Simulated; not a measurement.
A set of 12 reactions (substitution), with CCSD(T)/CBS values in kJ/mol:

| reaction | ΔE |
| --- | --- |
| `[CH3][Ge]([SH])([Cl])[Cl]` + `CC(F)S` → `CSC(C)F` + `[SH][GeH]([Cl])[Cl]` | 56.3 |
| `CCCBr` + `BNB` → `BN(B)C` + `CCBr` | 37.1 |
| `[CH3][Sn]([F])([F])[SiH3]` + `O[SiH](O)S` → `CO[SiH](O)S` + `[F][SnH]([F])[SiH3]` | 102.2 |
| `N#[C][InH2]` + `OC(O)O` → `N#COC(O)O` + `[InH3]` | 146.9 |
| `C[SiH2][SiH]1C=N1` + `[OH][Sc]([Cl])[Cl]` → `C[O][Sc]([Cl])[Cl]` + `[SiH3][SiH]1C=N1` | 85.6 |
| `[SiH3]C1=C[SiH2]1` + HCl → `ClC1=C[SiH2]1` + SiH₄ | 71.5 |
| `B[SiH2]C[SiH3]` + HCl → `B[SiH2]CCl` + SiH₄ | 75.4 |
| `O[SiH2][CH2][ZnH]` + NH₃ → `NC[SiH2]O` + `[ZnH2]` | 107.4 |
| `CCCCC(CC)CO` + `N[AsH2]` → `OCN[AsH2]` + `CCCCCCC` | 4.6 |
| `[CH3][Al]1[CH2]O[SiH2]1` + `O[SiH3]` → `CO[SiH3]` + `[CH2]1O[SiH2][AlH]1` | 103.6 |
| `[SiH3]C[O][AlH][SiH3]` + H₂Se → `[SiH3]C[SeH]` + `[OH][AlH][SiH3]` | -70.0 |
| `BCC=O` + `OCO` → `O=CCOCO` + BH₃ | 98.0 |

Computed with an electronic-structure code on PBE0-D4/def2-TZVP structures; ΔE is electronic, products minus reactants. CCSD(T)/CBS adds triple-zeta CCSD(T) − MP2 to the extrapolated MP2 energy (def2 sets, frozen cores). This one scheme is used for every species. Functionals use def2-TZVPP. B3LYP here is the variant with VWN-RPA as its local correlation; programs differ in this. def2 core potentials past Kr. For As, Br, Ge, In, Sc, Se, Sn outer-core shells are correlated without core-valence functions, which leaves a few kJ/mol of doubt a bond. Scalar relativity is left out up to krypton. Each species was taken in one conformer, which may not be the lowest. Close contacts that the SMILES don't draw, and that count in the energies: Cl···B 2.22 Å in `B[SiH2]CCl`.

Give the mean, mean absolute and largest difference (level minus CCSD(T)/CBS, kJ/mol) for: PBE-D4, PBE0-D4, B3LYP-D4, ωB97X-V, PBE0, MP2/def2-TZVPP, SCS-MP2/def2-TZVPP, CCSD/def2-TZVPP, CCSD(T)/def2-TZVPP, HF/def2-QZVPP, MP2/def2-QZVPP, SCS-MP2/def2-QZVPP, HF/CBS(def2), MP2/CBS(def2). (An estimate is asked.)

The program gave:
```json
{"level": "PBE-D4", "mean": "-8.0", "mean absolute": "10.7", "largest": "-39.9"}
{"level": "PBE0-D4", "mean": "-5.3", "mean absolute": "7.4", "largest": "-29.6"}
{"level": "B3LYP-D4", "mean": "-6.8", "mean absolute": "9.1", "largest": "-26.2"}
{"level": "ωB97X-V", "mean": "-6.1", "mean absolute": "7.9", "largest": "-18.6"}
{"level": "PBE0", "mean": "-6.0", "mean absolute": "8.1", "largest": "-27.8"}
{"level": "MP2/def2-TZVPP", "mean": "1.2", "mean absolute": "3.0", "largest": "-7.8"}
{"level": "SCS-MP2/def2-TZVPP", "mean": "-2.3", "mean absolute": "3.0", "largest": "-6.1"}
{"level": "CCSD/def2-TZVPP", "mean": "-1.3", "mean absolute": "3.5", "largest": "7.4"}
{"level": "CCSD(T)/def2-TZVPP", "mean": "-1.7", "mean absolute": "2.8", "largest": "-5.1"}
{"level": "HF/def2-QZVPP", "mean": "-6.6", "mean absolute": "12.8", "largest": "26.2"}
{"level": "MP2/def2-QZVPP", "mean": "2.2", "mean absolute": "4.1", "largest": "-9.3"}
{"level": "SCS-MP2/def2-QZVPP", "mean": "-1.2", "mean absolute": "2.1", "largest": "-3.9"}
{"level": "HF/CBS(def2)", "mean": "-6.6", "mean absolute": "12.8", "largest": "26.3"}
{"level": "MP2/CBS(def2)", "mean": "3.0", "mean absolute": "5.1", "largest": "-10.6"}
```

The largest T1 diagnostic in the set is 0.017, for `[SiH3][SiH]1C=N1` (customary mark 0.02).

CCSD(T)/CBS is a level of theory with its own doubt, and the functionals carry their triple-zeta basis error, so these figures describe this set and don't rank the functionals.

Wall times of runs on species here (2 to 27 atoms): PBE-D4/def2-TZVPP single point (46 runs), 0.25 to 7 s each on 2 to 4 threads, plus one NVIDIA H100 GPU for 2 of the runs; B3LYP-D4/def2-TZVPP single point (46 runs), 0.25 to 9 s each on 2 to 4 threads, plus one NVIDIA H100 GPU for 2 of the runs; wB97X-V/def2-TZVPP single point (46 runs), 0.6 to 14 s each on 2 to 4 threads, plus one NVIDIA H100 GPU for 2 of the runs; MP2/def2-QZVPP single point (35 runs), 3.2 to 46 s each on 2 to 4 threads, plus one NVIDIA H100 GPU for 3 of the runs; PBE0-D4/def2-TZVP relaxation (46 runs), 0.65 s to 2.1 min each on 2 to 4 threads, plus one NVIDIA H100 GPU for 4 of the runs; PBE0-D4/def2-TZVP vibrational analysis (32 runs), 1.5 s to 4.3 min each on 2 to 4 threads, plus one NVIDIA H100 GPU for one of the runs. They ran on various AMD EPYC, Arm Neoverse and Intel Xeon processors (where recorded). Some hosts and some GPUs were shared, and the program was a development build.
